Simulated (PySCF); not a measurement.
Constitutional and geometric isomers with formula C2H4BN. Gas-phase values, no solvent. One relaxed conformer stands for each flexible species; it need not be the lowest. Strings in code marks are SMILES.

The four lowest singlet excitations (Tamm–Dancoff). These are PBE-D3(BJ)/def2-TZVP // CAM-B3LYP-D3(BJ)/def2-TZVP run with PySCF values and carry that method's errors. Excitations are Tamm–Dancoff values on a coarser integration grid. The basis has no diffuse functions, so Rydberg states are missing or too high.

| state | energy (eV) | wavelength (nm) | oscillator strength |
|---|---|---|---|
| S1 | 3.43 | 362 | 0.000 |
| S2 | 3.97 | 312 | 0.001 |
| S3 | 4.23 | 293 | 0.002 |
| S4 | 5.08 | 244 | 0.360 |

Question: Say which member gives these states.
A) `C=CB=N`
B) `[H]/N=C\B=C`
C) `[H]/B=C/N=C`
D) `BC#CN`

Answer: B, `[H]/N=C\B=C`
